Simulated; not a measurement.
Reactions of CH5NTeZn, SMILES `[NH2][Zn][CH2][TeH]`.

Calculated with an electronic-structure code (gas phase, PBE0-D4/def2-TZVP geometries, no zero-point term in ΔE). CCSD(T)/CBS is the MP2 limit (def2-TZVPP, def2-QZVPP) plus CCSD(T) − MP2 in def2-TZVPP, frozen cores. This one scheme is used for every species. Functionals use def2-TZVPP. Elements past krypton have def2 core potentials. For As, Te outer-core shells are correlated without core-valence functions, which leaves a few kJ/mol of doubt a bond. Scalar relativity is left out up to krypton. One conformer a species, not always the lowest. Close contacts that the SMILES don't draw, and that count in the energies: Te···Al 2.86 Å in `[CH3][AlH][CH2][TeH]`.

| reaction | B2PLYP (kJ/mol) | ωB97X-V (kJ/mol) | CCSD(T)/CBS(def2) (kJ/mol) |
| --- | --- | --- | --- |
| `[NH2][Zn][CH2][TeH]` + `C[CH2][AlH][CH3]` → `[CH3][AlH][CH2][TeH]` + `C[CH2][Zn][NH2]` | -20 | -18 | -25 |
| `[NH2][Zn][CH2][TeH]` + `BCC#C` → `B[CH2][Zn][NH2]` + `C#CC[TeH]` | -44 | -38 | -41 |
| `[NH2][Zn][CH2][TeH]` + `CC(C)S` → `C[CH](C)[Zn][NH2]` + `SC[TeH]` | 43 | 46 | 47 |
| `[NH2][Zn][CH2][TeH]` + `OC[AsH2]` → `[AsH2]C[TeH]` + `[NH2][Zn][CH2]O` | 24 | 23 | 23 |
| `[NH2][Zn][CH2][TeH]` + `B[SiH2]CC` → `CC[SiH2][TeH]` + `B[CH2][Zn][NH2]` | -175 | -171 | -173 |
| `[NH2][Zn][CH2][TeH]` + BH₃ → `B[CH2][Zn][NH2]` + H₂Te | -92 | -91 | -84 |
| `[NH2][Zn][CH2][TeH]` + `FC[SiH3]` → `FC([SiH3])[TeH]` + `[CH3][Zn][NH2]` | -1 | -1 | -1 |
| `[NH2][Zn][CH2][TeH]` + `BN` → `BNC[TeH]` + `[NH2][ZnH]` | 58 | 54 | 63 |
| `[NH2][Zn][CH2][TeH]` + `FC(F)F` → `FC(F)(F)[TeH]` + `[CH3][Zn][NH2]` | 30 | 26 | 35 |
| `[NH2][Zn][CH2][TeH]` + `[SiH3]C(Cl)Cl` → `[SiH3]C(Cl)(Cl)[TeH]` + `[CH3][Zn][NH2]` | 11 | 12 | 6 |

Largest T1 diagnostic: 0.016, for `[NH2][ZnH]`.

Wall-clock times of runs on species here (3 to 14 atoms): PBE0-D4/def2-TZVPP single point (27 runs), 0.25 to 5.5 s each; CCSD(T)/def2-QZVPP single point (4 runs), 3 to 44 s each; PBE0-D4/def2-TZVP relaxation (27 runs), 1.4 s to 2.1 min each; PBE0-D4/def2-TZVP vibrational analysis (24 runs), 1.5 s to 5.1 min each. They ran on 2 to 4 threads of various AMD EPYC, Arm Neoverse and Intel Xeon processors (where recorded). Some hosts were shared, and the program was a development build.
